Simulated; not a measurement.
CH5ClGeO2 can be A, `C[O][GeH]([OH])[Cl]`, or B, `[CH3][Ge]([OH])([OH])[Cl]`.

Computed with an electronic-structure code on PBE0-D4/def2-TZVP structures; ΔE is electronic, products minus reactants. CCSD(T)/CBS is the MP2 limit (def2-TZVPP, def2-QZVPP) plus CCSD(T) − MP2 in def2-TZVPP, frozen cores. DFT in def2-TZVPP. B3LYP here is the variant with VWN-RPA as its local correlation; programs differ in this. For Ge outer-core shells are correlated without core-valence functions, which leaves a few kJ/mol of doubt a bond. Scalar relativity is left out up to krypton. One conformer a species, not always the lowest.

Q: Which is lower in electronic energy at CCSD(T)/CBS, and by how much? (Estimate.)

A: The calculation gave: B, by 109.3 kJ/mol.

Q: Give E(B) − E(A) in kJ/mol with PBE-D4, B3LYP, B3LYP-D4, r2SCAN-D4, CCSD(T)/def2-TZVPP, B2PLYP, CCSD/def2-TZVPP. (Estimate.)

A: Computed: PBE-D4 -102.8, B3LYP -98.5, B3LYP-D4 -99.7, r2SCAN-D4 -105.7, CCSD(T)/def2-TZVPP -106.4, B2PLYP -103.2, CCSD/def2-TZVPP -105.7. None reverses the order clearly.

Q: Does the order hold for the free energy at 298.15 K (harmonic terms from PBE0-D4)? (An estimate is asked.)

A: Computed: Yes: G(B) − G(A) = -108.7 kJ/mol, for one conformer each.

Largest T1 diagnostic: 0.011.

In def2-TZVPP, CCSD(T) changes the Hartree–Fock value by −13.2 kJ/mol (the triples alone add −0.8 kJ/mol) and MP2 changes it by −20.6 kJ/mol. Leaving LDA and LC-ωPBE aside and taking each functional with its dispersion term where it has one, the values, not all of them listed here, spread over 11.2 kJ/mol, from PBE-QIDH to BLYP-D4.

Wall-clock times of runs on species here (10 atoms): BLYP-D4/def2-TZVPP single point (2 runs), 2.3 to 2.6 s each; r2SCAN-D4/def2-TZVPP single point (2 runs), 4.8 to 6 s each; MP2/def2-QZVPP single point (2 runs), 27 to 30 s each; CCSD(T)/def2-TZVPP single point (2 runs), 3.6 to 5.1 min each. They ran on 4 threads of Intel Xeon Platinum 8259CL (where recorded). Some hosts were shared with other jobs. The program was a development build.
